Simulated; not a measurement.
The copper ion Cu3+, configuration [Ne] 3s2 3p5 3d8 4d1 (not the ground configuration). Calculated with a radial shooting solver on a logarithmic mesh with Libxc functionals: non-relativistic Kohn-Sham, PBE, spin-polarised, spherical densities, point nucleus; open shells are filled with parallel spins first.

Unscreened Slater integrals over Kohn-Sham orbitals (cm^-1). They are taken over the spin-up orbitals.

integral,value
"F0(4d,4d)",64850
"F2(4d,4d)",34306
"F4(4d,4d)",23006
"F0(4d,3d)",86056
"F2(4d,3d)",15071
"F4(4d,3d)",6560.5
"G0(4d,3d)",5969.2
"G2(4d,3d)",6110.0
"G4(4d,3d)",4445.5
"F0(4d,3p)",86544
"F2(4d,3p)",13496
"G1(4d,3p)",5293.0
"G3(4d,3p)",4178.0
"F0(4d,3s)",86736
"G2(4d,3s)",4673.1
"F0(3d,3d)",252780
"F2(3d,3d)",119630
"F4(3d,3d)",74964
"F0(3d,3p)",261250
"F2(3d,3p)",125230
"G1(3d,3p)",153450
"G3(3d,3p)",94242
"F0(3d,3s)",264520
"G2(3d,3s)",116700
"F0(3p,3p)",272400
"F2(3p,3p)",136760
"F0(3p,3s)",275760
"G1(3p,3s)",182770
"F0(3s,3s)",279480

Derived for the open shells (J is the average intra-shell exchange parameter used in DFT+U). 3p: J = F2/5 = 27350 cm^-1. 3d: Racah B = F2/49 - 5 F4/441 = 1591 cm^-1, C = 35 F4/441 = 5950 cm^-1, C/B = 3.74, F4/F2 = 0.627, J = (F2 + F4)/14 = 13900 cm^-1. 4d: Racah B = F2/49 - 5 F4/441 = 439.3 cm^-1, C = 35 F4/441 = 1826 cm^-1, C/B = 4.16, F4/F2 = 0.671, J = (F2 + F4)/14 = 4094 cm^-1.

Cost: the calculation behind this took 0.19 s on one thread (processor not recorded).
